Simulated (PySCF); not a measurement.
CH6BeSSi, singlet, geometry from GFN2-xTB (such geometries of metal compounds can be far from the true shape).

Here is a job for PySCF.
```python
from pyscf import gto, scf, dft
from pyscf.prop import polarizability

mol = gto.Mole()
mol.atom = '''
    Be    0.284665    0.129023    0.282748
    S    -0.080228   -0.525035   -1.467995
    C    -1.837602   -0.871155   -1.830388
    H    -2.196396   -1.659621   -1.177072
    H    -1.876810   -1.197159   -2.865456
    H    -2.424793    0.031864   -1.700904
    Si    1.003016    0.896297    2.196106
    H     0.576460    0.162917    3.395625
    H     0.593543    2.261810    2.550902
    H     2.456381    0.963433    2.390668
'''
mol.basis = '6-31g*'
mol.charge = 0
mol.spin = 0
mol.verbose = 3
mol.build()

mf = dft.RKS(mol)
mf.xc = 'b3lyp'
mf.kernel()
alpha = mf.Polarizability().polarizability()[2, 2]
print('alpha_zz =', alpha)
```

Task: Predict the number of basis functions from PySCF with B3LYP/6-31G*, polarisability.

Result: 76

Task: Give the total energy at the level B3LYP/6-31G*, polarisability.

Result: -744.167454 Ha

Task: Estimate the dipole moment that B3LYP/6-31G*, polarisability returns for this input.

Result: 2.57 D

Task: Predict the nuclear repulsion energy from B3LYP/6-31G*, polarisability.

Result: 152.1305 Eh

Task: Predict the polarisability along z from B3LYP/6-31G*, polarisability.

Result: 86.8 bohr³

Task: What is the computed HOMO energy (B3LYP/6-31G*, polarisability)?

Result: -6.92 eV
